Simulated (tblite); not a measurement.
Compound: 5-chlorothiophene-2-sulfonyl chloride, C4H2Cl2O2S2.
Cartesian coordinates in Å at the GFN2-xTB level; atoms count from 1:
```
atom  x, y, z in Å
O1    -2.469    0.009    1.798
S2    -2.139   -0.100    0.418
O3    -2.689   -1.149   -0.372
Cl4   -2.685    1.651   -0.462
C5    -0.401   -0.043    0.213
C6     0.328   -0.542   -0.821
C7     1.703   -0.279   -0.670
C8     1.969    0.421    0.474
Cl9    3.499    0.929    1.010
S10    0.536    0.771    1.395
H11   -0.110   -1.079   -1.641
H12    2.459   -0.589   -1.367
```

Level: GFN2-xTB in tblite, geometry and Hessian alike; calculated harmonic values, unscaled, isolated species. The method is semi-empirical: single wavenumbers can be off by several per cent or more. One conformer, not necessarily the lowest.

Harmonic wavenumbers (cm⁻¹): 29.2, 52.8, 78.4, 142.8, 227.8, 246.5, 266.3, 296.0, 333.3, 351.6, 430.6, 447.7, 513.0, 522.7, 547.5, 670.8, 721.8, 802.7, 841.9, 929.7, 991.6, 1084.8, 1142.7, 1152.3, 1300.8, 1325.8, 1416.3, 1527.3, 3146.0, 3154.5.

A = 1855, B = 401.1, C = 390.5 MHz; mass 215.887 u (most abundant isotopes); point group C1, symmetry number 1.

Q: What is the zero-point energy?

A: ½Σν̃ = 12348 cm⁻¹ = 35.30 kcal/mol.

Q: Give the ideal-gas entropy at 273.15 K and 1 bar in the rigid-rotor, harmonic-oscillator model (classical rotation).

A: Translation 41.60, rotation 31.12, vibration 28.83: S = 101.6 cal/(mol K).

Q: And Cp and H(273.15 K) − H(0)?

A: Cp = 35.43 cal/(mol K), of which vibrations give 27.48 (their classical limit is 30 R = 59.6); H(273.15 K) − H(0) = 6.17 kcal/mol without the zero-point energy, 4.00 from vibrations.

Q: What must be added to the electronic energy to get the Gibbs energy at 273.15 K and 1 bar?

A: ZPE + [H(273.15 K) − H(0)] − T·S = 35.30 + 6.17 − 27.74 = 13.73 kcal/mol.

Q: How do the functions run with temperature in this model?

A: 
| T (K) | S (cal/(mol K)) | Cp (cal/(mol K)) | H − H(0) (kcal/mol) | G − H(0) (kcal/mol) | ln q(vib) |
| --- | --- | --- | --- | --- | --- |
| 150 | 83.7 | 24.5 | 2.44 | -10.12 | 3.75 |
| 250 | 98.5 | 33.6 | 5.37 | -19.26 | 6.52 |
| 298.15 | 104.7 | 37.3 | 7.08 | -24.15 | 7.81 |
| 400 | 116.6 | 43.6 | 11.21 | -35.44 | 10.46 |
| 600 | 136.0 | 51.7 | 20.82 | -60.77 | 15.23 |
| 900 | 158.3 | 57.9 | 37.38 | -105.07 | 21.39 |

q(vib) and H(0) count from the zero-point level.

Q: Which modes carry the vibrational entropy at 273.15 K?

A: 29.2 cm⁻¹: 5.71; 52.8 cm⁻¹: 4.54; 78.4 cm⁻¹: 3.76; 142.8 cm⁻¹: 2.60; 227.8 cm⁻¹: 1.74; 246.5 cm⁻¹: 1.60 cal/(mol K); the other 24 give 8.88 together.

Hindered rotation and anharmonicity are outside this model. Other conformers, if any are populated, would add a mixing term that is left out. The structure is chiral; the term R ln 2 for an equal mix with its mirror image is left out.

The GFN2-xTB harmonic vibrations run behind this (12 atoms in its input) took 0.67 s of wall time on one thread of Arm Neoverse V1. The host was shared with other jobs, which can slow a run.
